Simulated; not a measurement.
Input (PBE/def2-TZVPD):

Input:
```yaml
crystal:
  periodic: [false, false, false]
  atoms:
    - {symbol: O, position_ang: [-1.36687604, 0.55831406, -0.03290379]}
    - {symbol: Se, position_ang: [0.00828182, -0.28161326, 0.00618097]}
    - {symbol: O, position_ang: [1.33167830, 0.63854228, 0.00663467]}
basis:
  gaussian:
    orbitals: def2-TZVPD
hamiltonian:
  xc: {name: PBE}
total_charge: 1
magnetization: {spin_polarized: true, initial_magnetization: 1}
```

Output:

```
WARN dft: RAYON_NUM_THREADS=1 ignored (pool sized by the plan → 1); use --threads N
Functional definition: PBE
integrals: 0.05 GiB planned
791 factors; their error is unknown
mean field: 0.49 GiB planned
mean field evaluation 1: about -69383.8790 eV, gradient 9.8e1 eV
mean field evaluation 2: about -69111.5309 eV, gradient 2.4e2 eV
mean field evaluation 4: about -69417.8414 eV, gradient 1.5e1 eV
mean field evaluation 8: about -69418.7843 eV, gradient 1.8e0 eV
mean field evaluation 16: about -69418.7865 eV, gradient 2.4e-4 eV
mean field evaluation 32: about -69418.0007 eV, gradient 6.5e-3 eV
mean field evaluation 64: about -69418.6129 eV, gradient 9.9e-1 eV
mean field -69418.78648063 eV, -2551.0933494197 hartree, gradient 1.4e-5 eV, S^2 0.755993; 9 other end points of the search recorded, 0 dependent functions left out
reference -69418.78652210 eV, -2551.0933509436 hartree; 25, 24 occupied and 112, 113 virtual orbitals, 791 factors
Total energy: -69418.78652210 eV, -2551.0933509436 hartree
```
